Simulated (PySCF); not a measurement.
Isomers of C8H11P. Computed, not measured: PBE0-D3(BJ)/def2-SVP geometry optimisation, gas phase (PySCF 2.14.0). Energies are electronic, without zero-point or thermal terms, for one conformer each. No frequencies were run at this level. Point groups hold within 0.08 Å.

Task: Rank from lowest to highest electronic energy at this level (kJ/mol).
A. `[CH3:1][P:2]([CH3:3])[c:4]1[cH:5][cH:6][cH:7][cH:8][cH:9]1` with C1–P2–C4–C5 -76° (dimethylphenylphosphine)
B. `[CH3:1][CH2:2][c:3]1[cH:4][cH:5][c:6]([CH3:7])[cH:8][p:9]1` with C1–C2–C3–C4 -82°

Result: A (0.0), B (17.3).

| SMILES | E (Eh) | E rel (kJ/mol) | dipole (D) | point group | A, B, C (MHz) |
| --- | --- | --- | --- | --- | --- |
| CP(C)c1ccccc1 | -652.01590 | 0.0 | 1.23 | C1 | 2857, 921.9, 769.9 |
| CCc1ccc(C)cp1 | -652.00932 | 17.3 | 1.81 | C1 | 2943, 891.1, 731.6 |

Task: How do the relative energies change in single points at HF/pcSseg-1 (no added dispersion term) on the same geometries?

Result: 
```csv
SMILES,PBE0-D3(BJ)/def2-SVP (kJ/mol),HF/pcSseg-1 (kJ/mol),shift
CP(C)c1ccccc1,0.0,0.0,0.0
CCc1ccc(C)cp1,17.3,32.7,+15.4
```

Each column counts from its own lowest isomer. The order is unchanged; the largest shift is 15.4 kJ/mol.

Wall-clock times with 20 atoms in the input: HF/pcSseg-1 NMR shielding (2 runs), 19 to 22 s each; PBE0-D3(BJ)/def2-SVP geometry optimisation (2 runs), 2.1 to 3.6 min each. They ran on one thread of Arm Neoverse V1. This isn't a like-for-like benchmark. The hosts were shared with other jobs.
